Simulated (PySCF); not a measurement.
How PBE and CAM-B3LYP compare on the dipole moment of molecules with a metal or metalloid centre.

Values in D, from PySCF. Where two bases are given, the first is that of PBE. CAM-B3LYP is a level with its own limits.

| system | basis | PBE | CAM-B3LYP | PBE − CAM-B3LYP |
|---|---|---|---|---|
| Ge(H)(Cl)3 singlet | def2-TZVP | 1.38 | 1.52 | -0.14 |
| In(F)3 singlet | def2-TZVP | 0.01 | 0.01 | 0.00 |
| Ga(Me)2(OH)(OH2) singlet | def2-TZVP | 1.00 | 0.99 | 0.00 |
| Si(OAc)2(OH)2 singlet | def2-SVP | 3.00 | 3.25 | -0.25 |
| Mg(SiMe3)(GeH3) singlet | def2-SVP | 3.20 | 3.55 | -0.35 |
| F[SiH](F)CC[SiH](Cl)Cl singlet | def2-TZVP | 0.27 | 0.30 | -0.03 |
| Sn(F)(NH2)3 singlet | def2-TZVP | 0.64 | 0.55 | 0.09 |
| Zn(OH)(SH) singlet | def2-TZVP | 2.01 | 2.17 | -0.16 |
| Ge(I)(OH)3 singlet | def2-TZVP | 0.93 | 1.25 | -0.32 |
| Sn(Cl)(SiH3) singlet | def2-TZVP | 2.57 | 2.89 | -0.33 |
| [CH3][Ge]([CH3])([CH3])[NH][Si](O)(O)O singlet | def2-SVP | 1.04 | 1.15 | -0.11 |
| Si(OH)(OMe)2(SiH3) singlet | def2-SVP | 1.50 | 1.44 | 0.07 |
| F[SiH2]C#C[SiH](F)F singlet | def2-TZVP | 0.93 | 0.98 | -0.05 |
| C[Si](C)(O)S[SiH3] singlet | def2-TZVP | 2.83 | 2.91 | -0.08 |
| F[Si](F)(F)/C=C/[SiH3] singlet | def2-TZVP | 2.32 | 2.51 | -0.19 |
| C[Si](C)(O)[SiH2][Si](O)(O)O singlet | def2-SVP | 2.48 | 2.56 | -0.08 |
| Al(H)2(NHtBu) singlet | def2-SVP | 1.55 | 1.49 | 0.06 |
| B(H)2(OAc) singlet | def2-TZVP | 2.30 | 2.33 | -0.04 |
| Ga(Cl)3(OH2) singlet | def2-TZVP | 5.02 | 5.16 | -0.15 |
| Ge(All)(Me)3 singlet | def2-SVP | 0.71 | 0.63 | 0.08 |
| Al(OMe)2(OEt) singlet | def2-SVP | 0.14 | 0.16 | -0.02 |
| Si(H)2(OMe)2 singlet | def2-TZVP | 1.59 | 1.76 | -0.17 |
| In(H)3(OMe2) singlet | def2-TZVP | 3.83 | 3.96 | -0.14 |
| Al(NH2)2(NMe2) singlet | def2-TZVP | 0.75 | 0.70 | 0.05 |

### Question
What do these rows say about the size and sign of the difference from CAM-B3LYP?

### Answer
The mean difference from CAM-B3LYP is -0.09 D (median -0.08) and the mean absolute one 0.12 D (median 0.08); PBE lies above in 6 and below in 18 of 24 cases. It is closest for In(F)3 singlet (0.00), Ga(Me)2(OH)(OH2) singlet (0.00), Al(OMe)2(OEt) singlet (-0.02) and furthest off for Mg(SiMe3)(GeH3) singlet (-0.35), Sn(Cl)(SiH3) singlet (-0.33), Ge(I)(OH)3 singlet (-0.32).
